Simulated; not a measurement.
Input (CCSD(T)/def2-SVPD):

Input:
```yaml
crystal:
  periodic: [false, false, false]
  atoms:
    - {symbol: Bi, position_ang: [-0.24924664, 0.00000000, -0.00000000]}
    - {symbol: F, position_ang: [1.14930395, 0.00000000, 1.58850821]}
    - {symbol: F, position_ang: [1.14930395, 0.00000000, -1.58850821]}
basis:
  gaussian:
    orbitals: def2-SVPD
total_charge: -1
magnetization: {spin_polarized: false}
correlation: {method: ccsd_t, electrons: outside_noble_gas}
output: {forces: true}
```

Output:

```
Functional definition: HF
integrals: 0.07 GiB planned
849 factors; integrals over basis functions are off by at most 2.5e-4 eV
mean field: 0.24 GiB planned
mean field evaluation 1: about -11219.6825 eV, gradient 1.4e1 eV
mean field evaluation 2: about -11219.7947 eV, gradient 1.5e1 eV
mean field evaluation 4: about -11220.3740 eV, gradient 9.2e-1 eV
mean field evaluation 8: about -11220.3793 eV, gradient 1.3e-3 eV
mean field evaluation 16: about -11220.3792 eV, gradient 1.9e-1 eV
mean field -11220.37930595 eV, -412.3413340472 hartree, gradient 9.7e-6 eV, S^2 0.000000; 0 other end points of the search recorded, 0 dependent functions left out
11 core orbitals not correlated, not the lowest: weight in the atoms' cores, before any rotation towards them, 0.849 or more for the frozen orbitals, at most 0.148 for the correlated occupied ones
reference -11220.37930595 eV, -412.3413340472 hartree; 10, 10 occupied and 57, 57 virtual orbitals, 849 factors
densities: 0.26 GiB planned
second order -13.52295809 eV of doubles, -0.00000000 eV of singles
coupled cluster: 0.20 GiB planned
cycle   1  -13.18104396 eV  change    3.4e-1 eV  update   1.4e-1
cycle   2  -13.60222136 eV  change   -4.2e-1 eV  update   5.2e-2
cycle   3  -13.71851493 eV  change   -1.2e-1 eV  update   2.4e-2
cycle   4  -13.71599210 eV  change    2.5e-3 eV  update   6.2e-3
cycle   5  -13.70889291 eV  change    7.1e-3 eV  update   2.7e-3
cycle   6  -13.70972963 eV  change   -8.4e-4 eV  update   9.1e-4
cycle   7  -13.71022889 eV  change   -5.0e-4 eV  update   3.8e-4
cycle   8  -13.71007135 eV  change    1.6e-4 eV  update   1.4e-4
cycle   9  -13.71003782 eV  change    3.4e-5 eV  update   5.2e-5
cycle  10  -13.71008834 eV  change   -5.1e-5 eV  update   2.1e-5
cycle  11  -13.71007252 eV  change    1.6e-5 eV  update   8.4e-6
cycle  12  -13.71007178 eV  change    7.4e-7 eV  update   2.9e-6
cycle  13  -13.71007411 eV  change   -2.3e-6 eV  update   1.0e-6
perturbative correction -0.37271178 eV, -0.0136969054 hartree
the calculation of the forces begins
Total energy: -11234.46209183 eV, -412.8588668830 hartree
Atom 0 at    -0.249247     0.000000    -0.000000 Å, force    -0.945069     0.000000     0.000000 eV/Å
Atom 1 at     1.149304     0.000000     1.588508 Å, force     0.472535    -0.000000     0.455299 eV/Å
Atom 2 at     1.149304     0.000000    -1.588508 Å, force     0.472535    -0.000000    -0.455299 eV/Å
Dipole moment:    -0.870549    -0.000000    -0.000000 e Å
```
